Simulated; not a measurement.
Input:

Input:
```yaml
crystal:
  periodic: [false, false, false]
  atoms:
    - {symbol: Cl, position_ang: [-0.00000000, -0.00000000, -1.70646592]}
    - {symbol: I, position_ang: [0.00000000, 0.00000000, 0.54735699]}
basis:
  gaussian:
    orbitals: def2-SVPD
total_charge: 1
magnetization: {spin_polarized: true, initial_magnetization: 1}
correlation: {method: ccsd_t, electrons: outside_noble_gas}
output: {forces: true}
```

### Question
Predict the final energy.

### Answer
-755.90795 Eh (CCSD(T)/def2-SVPD). The basis has 62 functions.
